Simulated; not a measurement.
Values are calculated unless marked as measured or tabulated.
Species: Bh+. Configuration: [Rn] 5f14 6d(up 2.5, down 2.5) 7s(up 0.75, down 0.25) (fractional occupations, a model configuration). Level of theory: scalar-relativistic Kohn-Sham, LDA (Slater exchange, Perdew-Wang correlation), spin-polarised, spherical densities, finite nucleus; Fermi nuclear charge, rms radius 5.97 fm (estimated from 0.836 A^(1/3) + 0.57 fm) (a radial shooting solver on a logarithmic mesh with Libxc functionals).

Normalised radial functions P(r) = r R(r), r in bohr:

```
   r/bohr * 5f up (the largest magnitude, 1.12, reaches the edge; | marks zero)
 0.001918                             *
 0.003051                             *
 0.004891                             *
 0.007779                             *
  0.01247                             *
  0.01984                             *
   0.0318                             *
  0.05058                             | *
  0.08108                             |     *
    0.129                             |            *
   0.2067                             |               *
   0.3288                             *
   0.5271    *                        |
   0.8384  *                          |
    1.344                *            |
    2.138                          *  |
    3.427                             *
    5.451                             *
    8.738                             *
```

5f up: eigenvalue -44.284 eV, 1 radial node at r = 0.326 bohr, <r> = 0.831 bohr, 90 % of the charge inside 1.28 bohr.

Cost: the calculation behind this needed 0.53 s of wall time on one thread (processor not recorded).
